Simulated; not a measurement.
Task: All-electron atom: Fm LXXV in [Ar] 3d8. Calculated with a radial shooting solver on a logarithmic mesh with Libxc functionals: scalar-relativistic Kohn-Sham, SCAN, spin-polarised, spherical densities, finite nucleus; open shells are filled with parallel spins first (spin-orbit coupling, left out, can overturn this in heavy ions); meta-GGA in the generalised Kohn-Sham scheme; Fermi nuclear charge, rms radius 5.89 fm (estimated from 0.836 A^(1/3) + 0.57 fm). Some entries of the table are withheld. Estimate them.

orbital,occ.,eigenvalue (hartree),<r^2> (bohr^2)
1s up,1,-5447.925,0.0002049
1s down,1,-5447.906,0.0002049
2s up,1,-1214.088,0.003004
2s down,1,-1213.657,0.003003
2p up,3,-1014.968,(1)
2p down,3,-1014.554,(2)
3s up,1,-448.8124,0.01839
3s down,1,-448.0638,0.01842
3p up,3,-393.1205,0.02001
3p down,3,-392.4150,0.02005
3d up,5,(3),(4)
3d down,3,(5),(6)

Result: 
(1) 2p up <r^2> (bohr^2): 0.002816
(2) 2p down <r^2> (bohr^2): 0.002814
(3) 3d up eigenvalue (hartree): -354.0553
(4) 3d up <r^2> (bohr^2): 0.01641
(5) 3d down eigenvalue (hartree): -353.2266
(6) 3d down <r^2> (bohr^2): 0.01645

Run time: the calculation behind this needed 0.15 s (wall time) on one thread (processor not recorded).
